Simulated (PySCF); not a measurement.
Isomers of [C7H7O2]- (charge -1), one GFN2-xTB conformer each. Single-point energies are computed at PBE0/pcSseg-1 (PySCF, gas phase, no added dispersion term), electronic only.

```
                SMILES  GFN2-xTB relative energy (kJ/mol)
C=C/C=C/C(=C)C(=O)[O-]                              105.4
      [O-]c1occc1C1CC1                                0.0
```

Conformers: `[CH2:1]=[CH:2]/[CH:3]=[CH:4]/[C:5](=[CH2:6])[C:7](=[O:8])[O-:9]` (charge -1) with C1–C2–C3–C4 180°, C3–C4–C5–C6 180°, C4–C5–C7–O8 0°; `[O-:1][c:2]1[o:3][cH:4][cH:5][c:6]1[CH:7]1[CH2:8][CH2:9]1` (charge -1) with C5–C6–C7–C8 -36°.

What does PBE0/pcSseg-1 give for the same structures?

```
                SMILES  PBE0/pcSseg-1 E (Eh)  PBE0/pcSseg-1 (kJ/mol)  GFN2-xTB (kJ/mol)  point group
C=C/C=C/C(=C)C(=O)[O-]            -420.88430                     0.0              105.4           Cs
      [O-]c1occc1C1CC1            -420.86979                    38.1                0.0           Cs
```

GFN2-xTB puts [O-]c1occc1C1CC1 lowest instead. As drawn, the higher has a three-membered ring, which the lower lacks.

Cost: of two timed runs behind this (PBE0/pcSseg-1 NMR shielding; inputs of 16 atoms), the shorter needed 32 s of wall time and the longer 36 s, on one thread of Arm Neoverse V2 or Intel Xeon Platinum 8488C. The hosts were shared with other jobs.
